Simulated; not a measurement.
Species: ICl, net charge 0, singlet state. SMILES: ICl
Geometry: optimised at B3LYP-D3(BJ)/def2-TZVP.

Wanted: vertical triplet-singlet gap, E(triplet) - E(singlet), in eV. Terms: STO-3G and 3-21G all-electron and non-relativistic; no spin-orbit coupling; def2 sets with scalar-relativistic core potentials past Kr; open shells spin-unrestricted; each state is the SCF solution reached for its charge and spin. Ab initio and DFT rows: single points at B3LYP-D3(BJ) geometries. Levels can end on unlike triplets.

```
species            coefficient  E at B3LYP/STO-3G, Eh  E at wB97X-V/def2-TZVPD, Eh
-----------------  -----------  ------------------------------  ------------------------------------
charge 0, triplet           +1                     -7307.91633                            -757.75356
charge 0, singlet           -1                     -7308.01707                            -757.83434
```

 1 Eh = 27.2114 eV.

### Question
Work the quantity out at each level.

### Answer

- B3LYP/STO-3G: the sum of coefficient times E is 0.10074 Eh, or 2.741 eV. Result: 2.74 eV.
- wB97X-V/def2-TZVPD: the sum of coefficient times E is 0.08078 Eh, or 2.198 eV. Result: 2.20 eV.
